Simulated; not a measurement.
The gallium ion Ga17+, configuration [Ne] 3s2 3p2 (the NIST ground configuration). Calculated with a radial shooting solver on a logarithmic mesh with Libxc functionals: scalar-relativistic Kohn-Sham, r2SCAN, spin-polarised, spherical densities, finite nucleus; open shells are filled with parallel spins first; meta-GGA in the generalised Kohn-Sham scheme; Fermi nuclear charge, rms radius 3.9973 fm.

Radial electron density D(r) = 4 pi r^2 rho(r):

```
   r/bohr * D(r) (the largest magnitude, 42.8, reaches the edge; | marks zero)
 0.003528 |   *
 0.004413 |     *
 0.005521 |       *
 0.006908 |          *
 0.008573 |               *
  0.01073 |                    *
  0.01342 |                           *
  0.01679 |                                  *
  0.02083 |                                        *
  0.02607 |                                              *
  0.03261 |                                                *
   0.0408 |                                               *
  0.05104 |                                          *
  0.06335 |                                      *
  0.07925 |                                      *
  0.09915 |                                           *
    0.124 |                                                   *
    0.154 |                                                      *
   0.1926 |                                               *
    0.241 |                                *
   0.3015 |                  *
   0.3771 |            *
   0.4681 |            *
   0.5856 |          *
   0.7326 |     *
   0.9166 | *
    1.138 *
    1.423 *
     1.78 *
```

D(r) has 3 maxima, at r = 0.0337, 0.152, 0.464 bohr, and minima at 0.0732, 0.409 bohr, inside which lie 2.11, 10.63 electrons.

Time and hardware: the calculation behind this took 0.11 s on one thread (processor not recorded).
